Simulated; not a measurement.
Program: an electronic-structure code.

Input:

```yaml
crystal:
  lattice:
    - [6.62, 0.0, 0.0]
    - [-4.965, 8.599632, 0.0]
    - [0.0, 0.0, 5.27614]
  atoms:
    - { symbol: Sc, position: [0.00069861, -0.00083244, 0.00211754] }
    - { symbol: Sc, position: [0.16507897, 0.22066876, 0.50269553] }
    - { symbol: Sc, position: [0.00192637, 0.33453887, 0.00255842] }
    - { symbol: Sc, position: [0.16859908, 0.55442885, 0.50067078] }
    - { symbol: Sc, position: [0.00103469, 0.66687255, -0.01496796] }
    - { symbol: Sc, position: [0.17012403, 0.89227688, 0.50106247] }
    - { symbol: Sc, position: [0.50020824, 8.144e-05, 0.00175062] }
    - { symbol: Sc, position: [0.66867404, 0.2228184, 0.50233947] }
    - { symbol: Sc, position: [0.50068673, 0.33380446, 0.00337335] }
    - { symbol: Sc, position: [0.66437159, 0.55431688, 0.5011294] }
    - { symbol: Sc, position: [0.50013296, 0.66588951, 0.00243963] }
    - { symbol: Sc, position: [0.6673252, 0.88918246, 0.50148409] }
    - { symbol: H, position: [0.00138418, 0.66753666, 0.59593367] }
basis:
  ecutwfc: 420.0
kpoints:
  mp_grid: { grid: [3, 2, 3] }
hamiltonian:
  xc: pbe
  dispersion: d3bj
scf:
  occupations: { method: gaussian, width: 0.15 }
  lower_state_search: "off"
  max_iter: 66
neb:
  images: 2
  f_tol: 0.05
  max_iterations: 8
  order_check: false
  climbing: false
  final_atoms:
    - { symbol: H, position: [0.00022228, 0.66668651, 0.40174127] }
    - { symbol: Sc, position: [0.66638143, 0.88847616, 0.49673163] }
    - { symbol: Sc, position: [0.49920893, 0.66525447, -0.00392151] }
    - { symbol: Sc, position: [0.66363191, 0.55369158, 0.4974712] }
    - { symbol: Sc, position: [0.4999726, 0.33328242, -0.00510852] }
    - { symbol: Sc, position: [0.66749202, 0.22200883, 0.49576815] }
    - { symbol: Sc, position: [0.49936513, -0.00053241, -0.00315459] }
    - { symbol: Sc, position: [0.16887217, 0.8911241, 0.49799097] }
    - { symbol: Sc, position: [-6.939e-05, 0.66622762, 0.01404691] }
    - { symbol: Sc, position: [0.16745946, 0.55389135, 0.4979846] }
    - { symbol: Sc, position: [0.00095136, 0.33394976, -0.00414765] }
    - { symbol: Sc, position: [0.16436036, 0.22016925, 0.49548632] }
    - { symbol: Sc, position: [-0.000104, -0.00130756, -0.00350995] }
```

Launched with:

```bash
$ dft run input.yaml --threads 2 --pin off --max-ram 5120MiB --backend cpu --events-out ev --progress --plain --runs-dir out
```

What happens when this is run?

The input was rejected before any iteration.

```
Error: 2 input errors — fix all and re-run
  1. invalid value for `neb.final_atoms`: atom 0 is H but atom 0 of crystal.atoms is Sc — the final endpoint must list the same atoms in the same order
  2. invalid value for `neb.final_atoms`: atom 12 is Sc but atom 12 of crystal.atoms is H — the final endpoint must list the same atoms in the same order
```

The PBE-D3(BJ) path search behind this (13 atoms in its input) lasted 0.03 s of wall time on 2 threads of Intel Xeon Platinum 8259CL (Skylake/Cascade Lake). The host was shared with other jobs. The program was a development build.
